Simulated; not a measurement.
**MP2, SCS-MP2 and SOS-MP2 from spin components**

System: benzene (C$_{6}$H$_{6}$), singlet, geometry from GFN2-xTB. Level: MP2/pcseg-1. Sums are taken with unrounded values, so a last digit can differ.

Here is a job for the program.
Input:
```yaml
crystal:
  periodic: [false, false, false]
  atoms:
    - {symbol: C, position_ang: [-0.00073149, 1.38454572, 0.01022132]}
    - {symbol: C, position_ang: [1.19871869, 0.69290639, 0.00510756]}
    - {symbol: C, position_ang: [1.19945018, -0.69163933, -0.00511376]}
    - {symbol: C, position_ang: [0.00073149, -1.38454572, -0.01022132]}
    - {symbol: C, position_ang: [-1.19871869, -0.69290639, -0.00510756]}
    - {symbol: C, position_ang: [-1.19945018, 0.69163933, 0.00511376]}
    - {symbol: H, position_ang: [-0.00130232, 2.46498215, 0.01819757]}
    - {symbol: H, position_ang: [2.13414417, 1.23361899, 0.00909327]}
    - {symbol: H, position_ang: [2.13544649, -1.23136316, -0.00910430]}
    - {symbol: H, position_ang: [0.00130232, -2.46498215, -0.01819757]}
    - {symbol: H, position_ang: [-2.13414417, -1.23361899, -0.00909327]}
    - {symbol: H, position_ang: [-2.13544649, 1.23136316, 0.00910430]}
basis:
  gaussian:
    orbitals: pcseg-1.json
magnetization: {spin_polarized: false}
correlation: {method: mp2}
```
The basis file holds pcseg-1 in the JSON format of the Basis Set Exchange.

It gave an SCF energy of -230.639995 Eh, a same-spin correlation energy of -0.202457 Eh and an opposite-spin one of -0.579793 Eh.

Q: Work out the MP2, SCS-MP2 (6/5 and 1/3) and SOS-MP2 (1.3 and 0) correlation and total energies.

A: MP2: -0.579793 + (-0.202457) = -0.782251 Eh, total -231.422246 Eh, as the program printed. SCS-MP2: 1.2 × (-0.579793) + (-0.202457)/3 = -0.763238 Eh, total -231.403233 Eh. SOS-MP2: 1.3 × (-0.579793) = -0.753731 Eh, total -231.393726 Eh. Opposite spins carry 74 % of the MP2 correlation; same-spin pairs are already kept apart by exchange.
